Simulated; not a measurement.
Stepwise reaction of `CC[N](C)[Sn]([Cl])([Cl])[N](C)CC` with hydrogen chloride, as a gas-phase model of exchange steps in deposition or etching. ΔE in kJ/mol.

Program: an electronic-structure code. Geometries: PBE0-D4/def2-TZVP. ΔE: electronic, gas phase. CCSD(T)/CBS is the MP2 limit (def2-TZVPP, def2-QZVPP) plus CCSD(T) − MP2 in def2-TZVPP, frozen cores. This one scheme is used for every species. DFT in def2-TZVPP. B3LYP here is the variant with VWN-RPA as its local correlation; programs differ in this. def2 core potentials past Kr. For Sn outer-core shells are correlated without core-valence functions, which leaves a few kJ/mol of doubt a bond. Each species was taken in one conformer, which may not be the lowest.

```csv
step,reaction,PBE-D4,B3LYP-D4,ωB97M-V,CCSD(T)/CBS
1,`CC[N](C)[Sn]([Cl])([Cl])[N](C)CC` + HCl → `CC[N](C)[Sn]([Cl])([Cl])[Cl]` + `CCNC`,-78.1,-79.0,-80.6,-71.7
```

Q: Give the row of step 2, `CC[N](C)[Sn]([Cl])([Cl])[Cl]` + HCl → `[Cl][Sn]([Cl])([Cl])[Cl]` + `CCNC`. (An estimate is asked.)

A: The calculation gave: 
```tsv
step	reaction	PBE-D4	B3LYP-D4	ωB97M-V	CCSD(T)/CBS
2	`CC[N](C)[Sn]([Cl])([Cl])[Cl]` + HCl → `[Cl][Sn]([Cl])([Cl])[Cl]` + `CCNC`	-68.3	-70.9	-70.9	-61.1
```

Q: By hand: ΔE of the 2 steps together at CCSD(T)/CBS.

A: (-71.7) + (-61.1) = -132.8 kJ/mol, or -66.4 kJ/mol a step.

In ΔE each step is higher than the one before. All are downhill at CCSD(T)/CBS. PBE-D4 differs from CCSD(T)/CBS by -7.2 to -6.4 kJ/mol a step. Isolated molecules leave out the surface, adducts and barriers. Largest T1 diagnostic: 0.012.

Wall-clock times of runs on species here (2 to 27 atoms): PBE-D4/def2-TZVPP single point (5 runs), 0.25 to 9 s each on 2 to 11 threads, plus one NVIDIA H100 GPU for 2 of the runs; PBE0-D4/def2-TZVP vibrational analysis (3 runs), 1.5 s to 4.7 min each on 2 to 5 threads, plus one NVIDIA H100 GPU for one of the runs. They ran on AMD EPYC 7R13 or Arm Neoverse V2 (where recorded). Some hosts and some GPUs were shared with other jobs. The program was a development build.
